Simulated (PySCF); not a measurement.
## Electronic absorption of Ga(SbMe3)H3

Species: Ga(SbMe3)H3, C3H12GaSb.
SMILES: `[H][Ga]([H])([H])<-[Sb]([CH3])([CH3])[CH3]`

Method used: TDDFT PBE0/def2-SVPD, vertical, gas phase, core orbitals frozen in the response, def2 core potentials past Kr (PySCF 2.14.0, density-fitted response routines). Isolated species at its PBE0-D3(BJ)/def2-SVP geometry, gas phase. Spin–orbit coupling is left out.

```tsv
state	E (eV)	λ (nm)	f	main configurations (H = HOMO, L = LUMO)
S1	6.24	198.6	0.051	H→L/L+1 (≥88%)
S2	6.25	198.5	0.052	H→L/L+1 (≥89%)
S3	6.43	192.9	0.102	H→L+2 (91%)
S4	6.49	191.0	0.0002	H-2/H-1→L/L+1 (≥95%)
S5	6.53	189.8	0.0009	H-2/H-1→L/L+1 (≥48%), H→L+3 (44%)
S6	6.54	189.5	0.0079	H-2/H-1→L/L+1 (≥84%)
S7	6.55	189.4	0.012	H-2/H-1→L/L+1 (≥82%)
S8	6.60	187.9	0.017	H-2/H-1→L+3 (≥49%), H-2/H-1→L+2 (≥41%)
S9	6.60	187.7	0.018	H-2/H-1→L+3 (≥52%), H-2/H-1→L+2 (≥40%)
S10	6.91	179.3	0.099	H-2/H-1→L+2 (≥46%), H-2/H-1→L+3 (≥37%)
S11	6.92	179.2	0.100	H-2/H-1→L+2 (≥47%), H-2/H-1→L+3 (≥36%)
S12	7.15	173.4	1.081	H→L+3 (48%), H-2/H-1→L/L+1 (≥41%)
S13	7.43	166.8	0.012	H→L+4 (98%)
S14	7.72	160.7	0.0002	H-3→L/L+1 (≥48%), H-4→L/L+1 (≥47%)
```

Triplets (Tamm–Dancoff): T1 5.42 eV, H→L/L+1 (≥88%); T2 5.42 eV, H→L/L+1 (≥88%); T3 5.87 eV, H→L+3 (53%), H→L+2 (34%).

The lowest singlet level (S1/S2) lies at 6.24 eV (199 nm, vacuum ultraviolet) and is of moderate strength. The strongest level in the table is S12 at 7.15 eV (173 nm, f = 1.081). S1/S2, S6/S7, S8/S9 and S10/S11 lie within about 0.01 eV of each other in each set; the point group C3 has degenerate representations, and within a degenerate level the listed configurations can mix freely. Löwdin shares by element: HOMO antimony 37%, gallium 21%, carbon 16% or more (atoms not listed hold the other 26%); LUMO (one of a set within 0.03 eV) antimony 32%, carbon 25% or more, gallium 13% (atoms not listed hold the other 31%). Weighted by f, the mean energy of these states is 7.00 eV. Orbital energies (eV): HOMO-3 -9.15, HOMO-2 -7.61, HOMO-1 -7.61, HOMO -7.34, LUMO -0.06, LUMO+1 -0.06, LUMO+2 0.04. Of the 14 states listed, 10 reach f = 0.01 and 2 stay under 0.0005. No computed singlet lies in the visible range (380 to 750 nm); the lowest, at 199 nm, stands 2.98 eV above its violet end (3.26 eV). Orbitals of the list HOMO-3 to LUMO+2 that lie within 0.01 eV of each other are written together with a slash and their weights summed (≥ marks a lower bound); for degenerate orbitals outside that list single weights are arbitrary. The window holds the lowest 15 singlets. The highest level found (7.72 eV, f 0.040 so far) is left out, since the window may have cut off a degenerate partner.

The run took 75 s wall (with the writing of density and orbital grids) on one thread, Arm Neoverse V1 (aarch64), no GPU, shared host with 32 logical CPUs at a one-minute load of 14, and the process peaked at 1.0 GiB of memory.
